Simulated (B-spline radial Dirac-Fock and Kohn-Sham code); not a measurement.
The computed values come from a B-spline atomic structure program: Dirac-Fock orbitals of the configuration average with a finite nucleus.

Question: This computed X-ray form factor belongs to an atom or ion in its tabulated ground configuration. Which?

```tsv
sin θ/λ (Å⁻¹)	f₀
0.07	25.960
0.09	25.933
0.11	25.900
0.21	25.640
0.9	20.365
1.11	18.117
1.36	15.465
3.14	5.822
4.77	3.863
```

Answer: Pm³⁵⁺, with 26 electrons in [Ar] 3d8. f₀ tends to the number of electrons as s goes to zero, which the first rows give only roughly, and the rate of fall reflects the nuclear charge, 61.

Question: This computed X-ray form factor belongs to an atom or ion in its tabulated ground configuration. Which?

```
sin θ/λ (Å⁻¹)      f₀
         0.05  58.891
         0.15  58.028
          0.2  57.288
          0.8  38.850
          1.1  29.312
          1.2  26.731
            2  15.911
            3  11.019
            4   7.428
```

Answer: At²⁶⁺, with 59 electrons in [Kr] 4d10 4f13. f₀ tends to the number of electrons as s goes to zero, which the first rows give only roughly, and the rate of fall reflects the nuclear charge, 85.

Question: This computed X-ray form factor belongs to an atom or ion in its tabulated ground configuration. Which?

```
sin θ/λ (Å⁻¹)      f₀
         0.07  28.976
         0.13  28.917
         0.19  28.823
         0.23  28.741
         1.45  21.065
         1.78  18.344
         2.17  15.344
         3.26   9.225
          4.9   5.538
```

Answer: Po⁵⁵⁺, with 29 electrons in [Ar] 3d10 4s1. f₀ tends to the number of electrons as s goes to zero, which the first rows give only roughly, and the rate of fall reflects the nuclear charge, 84.
